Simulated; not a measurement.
Si(amdMe)2 (C₈H₁₈N₄Si). Total charge 0; triplet. Geometry PBE-D4/def2-SVP, that of the neutral singlet; atoms count from 1.

```tsv
atom	x (Å)	y (Å)	z (Å)
Si1	-0.4565	-0.4393	1.0237
N2	0.2708	1.5147	1.3630
C3	0.0045	2.6743	2.1709
C4	1.4856	1.0619	1.0736
C5	2.7958	1.7351	1.3675
N6	1.3698	-0.1823	0.5694
C7	2.4372	-1.0070	0.0768
H8	0.5490	2.6867	3.1450
H9	-1.0780	2.7101	2.4093
H10	0.2519	3.6261	1.6440
H11	3.2469	1.3221	2.2963
H12	2.6707	2.8253	1.5042
H13	3.5223	1.5628	0.5489
H14	2.0151	-1.9808	-0.2362
H15	3.2278	-1.2075	0.8376
H16	2.9386	-0.5668	-0.8164
N17	-0.6526	-1.8818	-0.5070
C18	-0.6596	-3.3072	-0.6971
C19	-1.4570	-1.0339	-1.1381
C20	-2.3940	-1.3482	-2.2692
N21	-1.3937	0.1597	-0.5160
C22	-2.0676	1.3652	-0.9097
H23	-1.6739	-3.7699	-0.6452
H24	-0.0502	-3.7826	0.0981
H25	-0.2106	-3.6085	-1.6732
H26	-3.4260	-1.5096	-1.8874
H27	-2.0842	-2.2610	-2.8114
H28	-2.4415	-0.5081	-2.9899
H29	-1.8282	2.1586	-0.1767
H30	-3.1774	1.2594	-0.9465
H31	-1.7349	1.7326	-1.9084
```

Single mean-field runs in def2-TZVP are fitted with def2-universal-jkfit. At PBE0-D4/def2-TZVP a singlet of charge 0 lies 3.18 eV below the triplet at the same geometry.

Q: Estimate the Mulliken populations of the heavy atoms from the PBE0/def2-TZVP orbitals of the program.

A: 
```csv
atom,charge (e),spin (α − β)
Si1,0.02,1.30
N2,-0.27,0.09
C3,-0.34,0.00
C4,0.23,0.24
C5,-0.38,-0.04
N6,-0.10,-0.03
C7,-0.34,-0.01
N17,-0.27,0.09
C18,-0.34,0.00
C19,0.23,0.24
C20,-0.38,-0.04
N21,-0.10,-0.03
C22,-0.34,-0.01
```
Mulliken values depend strongly on the basis.

Q: Where does the spin sit?

A: Summed by element: Si 1.30, N 0.13, C 0.40, H 0.18, of 2 unpaired in all. Largest on single atoms: Si1 1.30, C4 0.24, C19 0.24.

Q: And the Mayer bond orders between heavy atoms (over 0.3)?

A: Si1–N2 0.73 (2.11 Å); Si1–N6 0.81 (1.90 Å); Si1–N17 0.73 (2.11 Å); Si1–N21 0.81 (1.90 Å); N2–C3 0.95 (1.44 Å); N2–C4 1.32 (1.33 Å); C4–C5 0.96 (1.50 Å); C4–N6 1.28 (1.35 Å); N6–C7 0.96 (1.44 Å); N17–C18 0.95 (1.44 Å); N17–C19 1.32 (1.33 Å); C19–C20 0.96 (1.50 Å); C19–N21 1.28 (1.35 Å); N21–C22 0.96 (1.44 Å).
